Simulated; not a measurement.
Reaction (redistribution): `CO[SiH2]S[SiH3]` + `OB[SiH3]` → `CO[SiH2][SiH3]` + `OBS[SiH3]`

Computed with an electronic-structure code on PBE0-D4/def2-TZVP structures; ΔE is electronic, products minus reactants. CCSD(T)/CBS adds triple-zeta CCSD(T) − MP2 to the extrapolated MP2 energy (def2 sets, frozen cores). Functionals use def2-TZVPP. Each species was taken in one conformer, which may not be the lowest.

| level | ΔE (kJ/mol) |
| --- | --- |
| BHLYP-D4 | -10.7 |
| PBE-QIDH | -14.7 |
| PBE0 | -19.6 |
| r2SCANh | -17.5 |
| BHLYP | -14.9 |
| HF/def2-QZVPP | -9.4 |
| SCS-MP2/def2-QZVPP | -8.2 |
| MP2/CBS(def2) | -8.2 |

Task: What does CCSD(T)/CBS give? (Estimate.)

Result: the program gave: -10.6 kJ/mol. The listed levels differ from it by -0.1, -4.1, -9.0, -6.9, -4.3, 1.2, 2.4, 2.4 kJ/mol.

Largest T1 diagnostic among the species: 0.014.

From PBE to PBE0 (25 % exact exchange), in def2-TZVPP and without D4, ΔE moves by +3.4 kJ/mol. Leaving LDA and LC-ωPBE aside and taking each functional with its dispersion term where it has one, the values, not all of them listed here, spread over 11.5 kJ/mol, from PBE-D4 to ωB97M-V. At CCSD(T), def2-SVP lies −10.4 kJ/mol from the extrapolated value and def2-TZVPP −2.4 kJ/mol.

CCSD(T)/CBS has its own doubt, a few kJ/mol and more with outer-core shells, so smaller differences from it don't rank the levels.

Wall-clock times of runs on species here (8 to 13 atoms): LC-wPBE/def2-TZVPP single point (2 runs), 1.9 to 2.9 s each on 2 threads; PBE0-D4/def2-TZVP vibrational analysis (4 runs), 57 s to 3.7 min each on 2 to 4 threads. They ran on Arm Neoverse V1 or Arm Neoverse V2 (where recorded). Some hosts were shared, so the times are rough. The program was a development build.
